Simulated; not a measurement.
Reactions of CH4BrClSi (`Cl[SiH2]CBr`).

Isolated molecules relaxed with PBE0-D4/def2-TZVP; ΔE leaves out vibrations. CCSD(T)/CBS adds triple-zeta CCSD(T) − MP2 to the extrapolated MP2 energy (def2 sets, frozen cores). This one scheme is used for every species. def2 core potentials past Kr. For Br, I outer-core shells are correlated without core-valence functions, which leaves a few kJ/mol of doubt a bond. Scalar relativity is left out up to krypton. Each species was taken in one conformer, which may not be the lowest. Close contacts that the SMILES don't draw, and that count in the energies: Br···B 2.32 Å in `BCBr`.

(1) Order these by ΔE at CCSD(T)/CBS, lowest first. (Estimate.)
A. `Cl[SiH2]CBr` + `O[Si](O)(F)CF` → `O[Si](O)(F)C[SiH2]Cl` + `FCBr`
B. `Cl[SiH2]CBr` → `ClC[SiH2]Br`
C. `Cl[SiH2]CBr` + HI → `BrCI` + `[SiH3]Cl`
D. `Cl[SiH2]CBr` + `C=C=O` → `O=C=CCBr` + `[SiH3]Cl`
E. `Cl[SiH2]CBr` + CH₄ → `C[SiH2]CBr` + HCl
F. `Cl[SiH2]CBr` + `N=C[Si](N)(O)F` → `N=C[SiH2]CBr` + `N[Si](O)(F)Cl`
G. `Cl[SiH2]CBr` → `[SiH3]C(Cl)Br`
H. `Cl[SiH2]CBr` + `BC=O` → `O=C[SiH2]Cl` + `BCBr`

Largest T1 diagnostic: 0.021, for `BC=O`.

## Answers

(1) A (-50.0 kJ/mol), H (-11.1 kJ/mol), F (+3.6 kJ/mol), B (+15.3 kJ/mol), D (+38.3 kJ/mol), C (+54.4 kJ/mol), E (+98.9 kJ/mol), G (+172.9 kJ/mol).

Wall-clock times of runs on species here: PBE0-D4/def2-TZVP vibrational analysis (15 runs), 1.5 s to 2.9 min each. They ran on 2 to 4 threads of various AMD EPYC, Arm Neoverse and Intel Xeon processors (where recorded). Some shared hosts; development build.
